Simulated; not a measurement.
Values are calculated unless marked as measured or tabulated.
Xe4+, 50 electrons, occupied as [Kr] 4d8 5s2 5p2 6p2 (not the ground configuration). Code: a radial shooting solver on a logarithmic mesh with Libxc functionals. Model: non-relativistic Kohn-Sham, revPBE, spin-polarised, spherical densities, point nucleus; open shells are filled with parallel spins first (spin-orbit coupling, left out, can overturn this in heavy ions); relativity is left out, which matters for an element this heavy.

Local quantities along the radius. ELF = 1/(1 + alpha^2) is the electron localisation function; alpha = (tau - tau_W)/tau_unif compares the Pauli kinetic energy density with that of the uniform gas (summed over spins).

r (bohr),ELF,alpha
0.001455,1.000,0.02146
0.001956,0.999,0.02308
0.00263,0.999,0.02546
0.003536,0.999,0.02906
0.004755,0.999,0.03472
0.006393,0.998,0.04415
0.008664,0.996,0.06162
0.01165,0.991,0.09529
0.01566,0.972,0.1692
0.02105,0.891,0.3494
0.02831,0.621,0.7818
0.03806,0.340,1.394
0.05117,0.387,1.257
0.06935,0.660,0.7181
0.09324,0.733,0.6043
0.1254,0.488,1.024
0.1685,0.349,1.367
0.2266,0.653,0.7282
0.3046,0.746,0.5840
0.4096,0.297,1.538
0.5551,0.391,1.248
0.7463,0.768,0.5495
1.003,0.504,0.9913
1.349,0.286,1.579
1.814,0.581,0.8498
2.438,0.059,4.007
3.278,0.410,1.201
4.443,0.651,0.7320
5.974,0.158,2.306
8.032,0.002,23.56

On this mesh the ELF has minima near r = 0.044, 0.17, 0.48, 1.3, 2.4 bohr, which separate the shells, and maxima near 0.093 (0.73), 0.26 (0.75), 0.75 (0.77), 1.8 (0.58), 3.8 (0.68).

Timing: the run behind this took 0.17 s of wall time on one thread (processor not recorded).
